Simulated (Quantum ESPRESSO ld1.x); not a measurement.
Species: Ra IV. Configuration: [Hg] 6p5. Calculated with ld1.x of Quantum ESPRESSO 7.5: scalar-relativistic Kohn-Sham, LDA (Slater exchange, VWN5 correlation), spin-polarised, spherical densities, point nucleus; open shells are filled with parallel spins first.

X-ray form factor f0, the Fourier transform of the density (f0(0) = 85):

sin(theta)/lambda (1/angstrom)  f0 (electrons)
0.05                                    84.078
0.1                                     81.527
0.15                                    77.888
0.2                                     73.767
0.25                                    69.635
0.3                                     65.742
0.4                                     58.880
0.5                                     53.014
0.6                                     47.897
0.8                                     39.603
1                                       33.345
1.25                                    27.252
1.5                                     22.498
2                                       16.534

Timing: the calculation behind this took 0.9 s of wall time on one thread of Intel Xeon at 2.6 GHz. The host was shared with other jobs.
